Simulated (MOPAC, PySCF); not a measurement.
C16H8O4 with the pieces (SMILES) O=C1C(=C2Oc3ccccc3C2=O)Oc2ccccc21, neutral singlet in the gas phase. 

Z-matrix (Å, degrees):
```
C
C 1 1.3526
O 2 1.3626 1 119.04
O 1 1.3626 2 119.04 3 -0.04
C 4 1.3650 1 108.22 2 179.92
C 3 1.3650 2 108.22 1 179.91
C 6 1.3865 3 124.98 2 -179.97
C 5 1.3865 4 124.98 1 -179.98
H 8 1.0907 5 121.35 4 0.00
H 7 1.0907 6 121.35 3 0.00
C 6 1.3920 3 112.44 2 0.05
C 5 1.3920 4 112.44 1 0.04
C 12 1.3933 5 120.66 4 179.98
C 13 1.3921 12 117.95 5 0.01
H 14 1.0918 13 120.10 12 180.00
H 13 1.0922 14 122.08 15 0.01
C 11 1.3933 6 120.66 3 179.99
C 17 1.3921 11 117.95 6 0.00
H 18 1.0918 17 120.10 11 179.99
H 17 1.0922 18 122.08 19 0.01
C 7 1.3960 10 122.31 6 179.99
H 21 1.0927 7 118.84 10 0.01
C 8 1.3960 9 122.31 5 179.99
H 23 1.0927 8 118.84 9 0.01
C 12 1.4750 5 107.18 4 -0.02
O 25 1.2050 12 129.19 5 179.98
C 11 1.4750 6 107.18 3 -0.02
O 27 1.2050 11 129.19 6 179.97
```
Charge 0, multiplicity 1.

All levels are single points at this geometry (PBE0-D3(BJ)/def2-SVP); Pople sets use spherical d functions. Orbital energies aren't observables, and empty levels follow the basis.

ωB97X-D3(BJ)/def2-SVP in PySCF gives dipole (D) = 4.12.

**Question.** Estimate the dipole (D) from each of these levels: B3LYP-D3(BJ)/def2-SVP in PySCF; PBE-D3(BJ)/def2-SVP in PySCF; B3LYP/6-31G* in PySCF; PBE/6-31G* in PySCF; HF/6-31G* in PySCF; AM1 in MOPAC; PM6 in MOPAC; PM7 in MOPAC.

**Answer.** 
```json
[
 {"level": "B3LYP-D3(BJ)/def2-SVP in PySCF", "dipole (D)": "4.33"},
 {"level": "PBE-D3(BJ)/def2-SVP in PySCF", "dipole (D)": "4.28"},
 {"level": "B3LYP/6-31G* in PySCF", "dipole (D)": "4.41"},
 {"level": "PBE/6-31G* in PySCF", "dipole (D)": "4.36"},
 {"level": "HF/6-31G* in PySCF", "dipole (D)": "4.64"},
 {"level": "AM1 in MOPAC", "dipole (D)": "3.09"},
 {"level": "PM6 in MOPAC", "dipole (D)": "3.94"},
 {"level": "PM7 in MOPAC", "dipole (D)": "3.63"}
]
```
